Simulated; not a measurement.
Results of a calculation; reference values are marked as such.
The berkelium ion Bk55+, 42 electrons, occupied as [Kr] 4d6.

Code: a radial shooting solver on a logarithmic mesh with Libxc functionals. Model: Dirac Kohn-Sham, PBE, spin-unpolarised, spherical densities, finite nucleus; open shells fill j = l - 1/2 first; Fermi nuclear charge, rms radius 5.82 fm (estimated from 0.836 A^(1/3) + 0.57 fm).

Energy parts (Ry):
part                        energy
total                  -59860.0597
kinetic                 76618.1743
electron-nucleus      -147389.8949
Hartree                 11724.4664
exchange-correlation     -812.8054

Orbitals (lengths in bohr, moments of r in powers of bohr; <r^-3> diverges for s and p1/2; r(max) is where P^2 peaks):
orbital  occ.  eigenvalue (Ry)    r(max)  <r^-3>      <r>
1s1/2       2        -9896.057  0.007361       -  0.01261
2s1/2       2        -2061.183   0.04471       -  0.05201
2p1/2       2        -2001.106   0.03138       -  0.04175
2p3/2       4        -1633.700   0.04097   42940  0.05267
3s1/2       2        -684.0811    0.1260       -   0.1346
3p1/2       2        -656.8231    0.1162       -   0.1258
3p3/2       4        -568.9675    0.1347   11230   0.1445
3d3/2       4        -526.7324    0.1031    2003   0.1241
3d5/2       6        -509.3538    0.1079    1495   0.1296
4s1/2       2        -312.1063    0.2694       -   0.2734
4p1/2       2        -299.7634    0.2636       -   0.2684
4p3/2       4        -271.1547    0.2935    3806   0.2967
4d3/2       4        -252.3075    0.2765   678.8   0.2838
4d5/2       2        -246.6377    0.2843   497.7   0.2913

The highest occupied level is 4d5/2 at -3355.7 eV. For comparison, the ionisation energy in NIST's Atomic Spectra Database is 3393 eV (theoretical). In exact Kohn-Sham theory the highest level is minus the ionisation energy, but local and semilocal functionals leave it too shallow, through self-interaction and a potential that decays too fast; potentials with the right tail come closer. The electron density at the nucleus is 9.448e+06 e/bohr^3. Summed over all electrons, <r^2> = 1.686 bohr^2, which gives a Langevin (diamagnetic) susceptibility term of -1.34 x 10^-6 cm^3/mol.

Beside tabulated values, note that spin-unpolarised runs miss the spin-polarisation part of the exchange energy of open shells.

The calculation behind this took 0.1 s of wall time on one thread (processor not recorded).
